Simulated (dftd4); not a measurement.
H$_{6}$NSi$_{2}$, charge -1, singlet, geometry from GFN2-xTB (a state made from the parent by changing its charge); D4 for r2scan run with dftd4.

Input for dftd4:
```
$ dftd4 mol.xyz --func r2scan --charge -1 --json dftd4.json --noedisp

# file mol.xyz
9

Si     1.53872972    -0.17008738     0.14129565
N     -0.00530870    -0.21121775    -0.48263401
Si    -1.53718298     0.23162761    -0.00067579
H      2.46243016    -0.79758725    -0.84774160
H      2.15455510     1.17085418     0.42492923
H      1.81545618    -0.90256635     1.42366662
H     -2.13681352    -0.46496800     1.18802558
H     -2.48402404    -0.06157075    -1.11544034
H     -1.79609733     1.67279906     0.33632047
```

What the program printed (banner, timings and long lists left out):

```
                    ____  _____ _____     ____  _  _
      -------------|  _ \|  ___|_   _|---|  _ \| || |------------
     |             | | | | |_    | | ___ | | | | || |_           |
     |             | |_| |  _|   | ||___|| |_| |__   _|          |
     |             |____/|_|     |_|     |____/   |_|            |
     |             ===================================           |
     |            E. Caldeweyher, S. Ehlert & S. Grimme          |
     |          Mulliken Center for Theoretical Chemistry        |
     |                    University of Bonn                     |
      -----------------------------------------------------------

Rational (Becke-Johnson) damping: r2scan-D4-ATM
---------------------
  s6         1.0000
  s8         0.6019
  s9         1.0000
  a1         0.5156
  a2         5.7734
 alp        16.0000
--------------------

Dispersion energy:      -1.9913369299628E-03 Eh

[Info] JSON dump of results written to 'dftd4.json'
```
